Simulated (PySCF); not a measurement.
The vertical singlet excitations below were computed for one of the candidates. Computed, not measured: TDDFT CAM-B3LYP/def2-SVPD, vertical, gas phase, core orbitals frozen in the response in PySCF. Geometries: PBE0-D3(BJ)/def2-SVP, one conformer each. Relativistic effects are left out although some hold elements past zinc.

```
state  λ (nm)       f
   S1   231.3  0.0002
   S2   205.5   0.095
   S3   195.7  0.0022
   S4   171.8   0.041
   S5   170.0   0.096
   S6   162.6   0.036
   S7   160.3   0.020
   S8   151.7   0.010
   S9   151.2   0.010
  S10   147.8   0.021
```

Triplets computed (Tamm–Dancoff): 5.06, 5.17, 5.94, 6.54 eV.

Orbital energies (eV): HOMO-3 -11.20, HOMO-2 -10.24, HOMO-1 -9.22, HOMO -9.19, LUMO -0.29, LUMO+1 0.91, LUMO+2 1.16.

**Question.** Which structure fits? All have the formula C4H11GaO.
A. `[GaH3-][O+]1CCCC1`
B. `CC([O][GaH2])(C)C`
C. `C([O+]([GaH3-])C)C=C`

**Answer.** B. Its S1, at 5.36 eV, is the lowest among the candidates; the nearest of the others has S1 at 6.42 eV. S1 is HOMO→LUMO (92%). Löwdin shares by element: HOMO oxygen 45%, gallium 13%, hydrogen 11% or more, carbon 10% or more (atoms not listed hold the other 21%); LUMO gallium 61%, hydrogen 20% or more, oxygen 14%. At the same level the other candidates give, for their lowest levels:
- `C=CC[O+](C)[GaH3-]`: 193 nm (f 0.001); 188 nm (f 0.006); 175 nm (f 0.015); 170 nm (f 0.173); 168 nm (f 0.358); T1 4.35 eV; HOMO -8.88, LUMO 0.44 eV
- `[GaH3-][O+]1CCCC1`: 189 nm (f 0.006); 185 nm (f 0.003); 172 nm (f 0.139); 168 nm (f 0.121); 158 nm (f 0.001); T1 6.09 eV; HOMO -8.78, LUMO 0.82 eV

Conformer computed: `[CH3:1][C:2]([CH3:3])([CH3:4])[O:5][GaH2:6]`: C1–C2–O5–Ga6 -122°.

Run times: 3 timed runs behind this (TDDFT CAM-B3LYP/def2-SVPD; inputs of 17 atoms) took 4.1 to 6.5 min of wall time each, on one thread of Intel Xeon 6975P-C (where recorded). Some hosts were shared with other jobs, which can slow a run.
